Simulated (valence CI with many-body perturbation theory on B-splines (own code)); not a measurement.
## Level structure of Ac⁶⁸⁺

Calculated by relativistic CI+MBPT: three valence electrons over a frozen Dirac-Fock core [Ar], a basis of 7 s, 7 p, 8 d, 6 f, 4 g, 1 h functions for each j, with the one-electron correlation potential Σ1, the two-electron term Σ2, the three-electron term Σ3, Breit, model QED; selected CI, second order for the rest, scaled by the run's own slope (own B-spline code, finite nucleus).

No measured spectrum was set against this ion. As an estimate, large intervals hold to a few tenths of a per cent, small ones and those within an open d or f shell to about a per cent. The list stops below the first excitations out of the core. Only levels of the ground parity were solved; by the run's estimate the other parity begins above the list, which can be wrong where configurations are misplaced.

Levels 1 to 7 of 7, with energies above the lowest level, (3d3/2^3) J=3/2. "Leading %" is the weight of the configuration and term that name the level; weights of strongly mixed levels are sums over their largest components and can fall short, so below about 35 % the name and the second component can differ from the true leading terms, or belong to a minority configuration. In the jj column 3d3/2^4 stands for four electrons in 3d with j = 3/2.

| No. | Configuration | Term | J | E (cm⁻¹) | Leading % | Second component | Leading jj | g |
| --- | --- | --- | --- | --- | --- | --- | --- | --- |
| 1 | 3d3 | 2D | 3/2 | 0 | 43 | 39 % 3d3 4F | 3d3/2^3 (100 %) | 0.746 |
| 2 | 3d3 | 4F | 5/2 | 1335800 | 78 | 19 % 3d3 2D | 3d3/2^2 3d5/2 (100 %) | 1.051 |
| 3 | 3d3 | 4P | 3/2 | 1396900 | 38 | 35 % 3d3 4F | 3d3/2^2 3d5/2 (100 %) | 1.142 |
| 4 | 3d3 | 2H | 9/2 | 1426500 | 50 | 41 % 3d3 2G | 3d3/2^2 3d5/2 (100 %) | 1.014 |
| 5 | 3d3 | 2G | 7/2 | 1437700 | 51 | 26 % 3d3 4F | 3d3/2^2 3d5/2 (99 %) | 1.020 |
| 6 | 3d3 | 4P | 1/2 | 1452200 | 56 | 44 % 3d3 2P | 3d3/2^2 3d5/2 (100 %) | 1.761 |
| 7 | 3d3 | 2D | 5/2 | 1706900 | 52 | 25 % 3d3 2F | 3d3/2^2 3d5/2 (99 %) | 1.192 |

The ionisation energy to 3d2 3F_2 of the next ion comes out as 8123.1 eV (NIST: 8120 ± 50 eV (theoretical)). All 7 levels together are meant to be complete up to 2402200 cm⁻¹.

Cost: the run behind this took 21 s of wall time on one thread of AMD EPYC 7R43 (Zen 3). The host was shared with other jobs, which can slow a run.
